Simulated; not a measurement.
The numbers below are computed, except where a source is named.
How relativity changes the ionisation of the curium ion Cm35+ ([Kr] 4d10 4f14 5s1) to Cm36+ ([Kr] 4d10 4f14). Spin-unpolarised spherical Kohn-Sham, PBEsol, point nucleus unless stated (finite: rms radius 5.8153 fm), a radial shooting solver on a logarithmic mesh with Libxc functionals. A level marked "c x" has the speed of light scaled by that factor.

level                        E(Cm35+) (hartree)  E(Cm36+) (hartree)  IE (eV)   HOMO  <r> HOMO (bohr)
non-rel.                            -27815.6027         -27771.5361   1199.1     5s           0.6250
scalar-rel.                         -30627.7555         -30578.4372   1342.0     5s           0.5596
scalar-rel., finite nucleus         -30601.3942         -30552.1176   1340.9     5s           0.5601
Dirac                               -30766.6836         -30717.4042   1341.0  5s1/2           0.5597
Dirac, finite nucleus               -30739.7189         -30690.4807   1339.8  5s1/2           0.5602
Dirac, c x 1.25                     -29491.7073         -29444.6740   1279.8  5s1/2           0.5860
Dirac, c x 1.5                      -28916.7635         -28870.7471   1252.2  5s1/2           0.5988

NIST Atomic Spectra Database: 1340 eV (theoretical). The relativistic part of the total energy of Cm35+ is -2924 hartree (Dirac, finite nucleus), 11 % of the non-relativistic value. Spin polarisation and multiplet splitting of open shells are left out at every level.

Beside tabulated values, note that relativity, absent from the non-relativistic runs, is large for the heavy elements, and spin-unpolarised runs miss the spin-polarisation part of the exchange energy of open shells, and scalar-relativistic runs lack spin-orbit coupling.

Run times: 14 timed runs behind this took 0.12 to 0.2 s of wall time each (median 0.17 s), on one thread (processor not recorded).
